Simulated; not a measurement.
All-electron atom: the thulium ion Tm4+ in [Xe] 4f11. Calculated with a radial shooting solver on a logarithmic mesh with Libxc functionals: scalar-relativistic Kohn-Sham, BLYP, spin-polarised, spherical densities, finite nucleus; open shells are filled with parallel spins first (spin-orbit coupling, left out, can overturn this in heavy ions); Fermi nuclear charge, rms radius 5.2256 fm.

Local quantities along the radius. ELF = 1/(1 + alpha^2) is the electron localisation function; alpha = (tau - tau_W)/tau_unif compares the Pauli kinetic energy density with that of the uniform gas (summed over spins). tau is taken from the large components.

```
   r/bohr * ELF (the largest magnitude, 0.999, reaches the edge; | marks zero)
0.0008358 |                                                      *
 0.001106 |                                                      *
 0.001452 |                                                      *
 0.001921 |                                                      *
 0.002521 |                                                      *
 0.003336 |                                                      *
 0.004413 |                                                      *
 0.005793 |                                                      *
 0.007665 |                                                      *
  0.01006 |                                                     *
  0.01331 |                                                  *
  0.01747 |                                        *
  0.02312 |                       *
  0.03035 |                 *
  0.04015 |                          *
   0.0527 |                                      *
  0.06973 |                                      *
  0.09153 |                        *
   0.1211 |                   *
   0.1602 |                                   *
   0.2103 |                                      *
   0.2783 |                 *
   0.3653 |                    *
   0.4833 |                                      *
   0.6344 |                                *
   0.8394 |                  *
    1.102 |                        *
    1.458 |                                  *
    1.913 |                          *
    2.532 |     *
    3.323 *
    4.397 *
```

On this mesh the ELF has minima near r = 0.030, 0.11, 0.32, 0.84 bohr, which separate the shells, and maxima near 0.061 (0.74), 0.18 (0.73), 0.48 (0.71), 1.5 (0.64).

The run behind this took 0.31 s on one thread (processor not recorded).
